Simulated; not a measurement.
A nudged elastic band was laid between two geometries of BFH2O2 + H2 (8 atoms, charge 0, multiplicity 1).

Method: RKS BHLYP-D4/6-31G*.

* movable images: 7
* climbing image: yes
* spring: 5.0 eV/Å²
* optimiser: quadratic models (default)
* start path: through a guess of the saddle point
* force threshold: 0.05 eV/Å
* iteration limit: 60
* end points: relaxed

Image 0:

```xyz
8
Properties=species:S:1:pos:R:3
B -0.163 -0.686 -0.119
O 0.016 -0.382 1.190
H -0.809 -0.256 1.656
O 0.883 -0.900 -0.937
H 1.718 -0.808 -0.480
F -1.387 -0.780 -0.619
H 0.250 2.937 1.380
H 0.303 2.204 1.350
```

Image 8:

```xyz
8
Properties=species:S:1:pos:R:3
B 0.067 0.363 -0.465
O 0.066 0.159 1.952
H -0.872 -0.035 1.983
O 1.251 -0.189 -0.773
H 1.215 -1.147 -0.768
F -1.034 -0.396 -0.411
H -0.040 1.542 -0.433
H 0.158 1.032 2.336
```

(1) Which bonds break or form, and what moves?

(2) Give the energies along the band, and the barrier.

(3) What is the geometry of the highest image?

The band took 14 iterations and about 3 core-minutes.

Results:

(1) Bonds broken: B1–O2, H7–H8. Bonds formed: B1–H7, O2–H8. BFH2O2 + H2 becomes BFH2O + H2O.

(2) It converged. The highest image is number 5 of 0 to 8, 2.70 eV above the first end and 1.62 eV above the last; the last end lies 1.08 eV above the first. Neighbouring images differ by up to 1.8 eV, so the band resolves the path poorly. A vibrational analysis at the climbing image gives 2 clearly imaginary modes (1671i, 200i cm⁻¹): a point of higher order. A lower path may pass nearby, or the ends, which weren't checked, may share the extra mode. The orbitals stay closed-shell, which can raise the energy where a bond breaks towards radicals; this wasn't checked here.

```csv
image,path coordinate (Å),energy (eV),B1–O2 (Å),H7–H8 (Å),B1–H7 (Å)
0,0.00,0.00,1.36,0.74,3.94
1,0.66,0.00,1.36,0.74,3.55
2,1.32,0.01,1.36,0.74,3.05
3,1.97,0.12,1.36,0.73,2.45
4,2.63,0.90,1.38,0.75,1.89
5,3.29,2.70,1.57,1.04,1.36
6,3.87,1.61,1.84,1.66,1.21
7,4.45,1.16,2.13,2.23,1.19
8,5.03,1.08,2.43,2.82,1.18
```

(3) 
```xyz
8
Properties=species:S:1:pos:R:3
B -0.012 0.212 0.023
O 0.134 -0.033 1.562
H -0.730 -0.252 1.925
O 1.081 -0.185 -0.697
H 1.456 -0.999 -0.364
F -1.270 -0.094 -0.357
H 0.049 1.561 0.195
H 0.103 1.119 1.134
```

The run took 3 min on 1 thread of Arm Neoverse V2, on a shared host, peak memory 0.12 GiB.
